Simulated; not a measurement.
Values are calculated unless marked as measured or tabulated.
Mt I, configuration [Hg] 5f14 6p5.75 6d7 7s2 7p0.25 (fractional occupations, a model configuration). Level of theory: Dirac Kohn-Sham, PBE, spin-unpolarised, spherical densities, finite nucleus; open shells fill j = l - 1/2 first; Fermi nuclear charge, rms radius 6.02 fm (estimated from 0.836 A^(1/3) + 0.57 fm) (a radial shooting solver on a logarithmic mesh with Libxc functionals).

Unscreened Slater integrals over Kohn-Sham orbitals (eV). Large and small components are both included. Empty in this configuration: 7p3/2.

| integral | value |
|---|---|
| F0(7p1/2,7p1/2) | 6.8552 |
| F0(7p1/2,6d5/2) | 8.2749 |
| G3(7p1/2,6d5/2) | 1.8997 |
| F0(7p1/2,6d3/2) | 8.4167 |
| G1(7p1/2,6d3/2) | 2.3610 |
| F0(7p1/2,7s1/2) | 7.7558 |
| G1(7p1/2,7s1/2) | 4.8307 |
| F0(7p1/2,7p3/2) | 5.4607 |
| G2(7p1/2,7p3/2) | 2.3466 |
| F0(6d5/2,6d5/2) | 12.081 |
| F2(6d5/2,6d5/2) | 6.2378 |
| F4(6d5/2,6d5/2) | 4.1063 |
| F0(6d5/2,6d3/2) | 12.601 |
| F2(6d5/2,6d3/2) | 6.5087 |
| G2(6d5/2,6d3/2) | 6.4727 |
| G4(6d5/2,6d3/2) | 4.2759 |
| F0(6d5/2,7s1/2) | 10.188 |
| G2(6d5/2,7s1/2) | 3.9296 |
| F0(6d5/2,7p3/2) | 6.0350 |
| F2(6d5/2,7p3/2) | 1.7299 |
| G1(6d5/2,7p3/2) | 0.94413 |
| G3(6d5/2,7p3/2) | 0.67501 |
| F0(6d3/2,6d3/2) | 13.195 |
| F2(6d3/2,6d3/2) | 6.8804 |
| F0(6d3/2,7s1/2) | 10.462 |
| G2(6d3/2,7s1/2) | 3.5342 |
| F0(6d3/2,7p3/2) | 6.0863 |
| F2(6d3/2,7p3/2) | 1.5732 |
| G1(6d3/2,7p3/2) | 0.68093 |
| G3(6d3/2,7p3/2) | 0.51887 |
| F0(7s1/2,7s1/2) | 9.1737 |
| F0(7s1/2,7p3/2) | 5.8559 |
| G1(7s1/2,7p3/2) | 2.1173 |
| F0(7p3/2,7p3/2) | 4.6953 |
| F2(7p3/2,7p3/2) | 2.3913 |

Run time: the run behind this took 0.32 s on one thread of Arm Neoverse N1. The host was shared, so the time is rough.
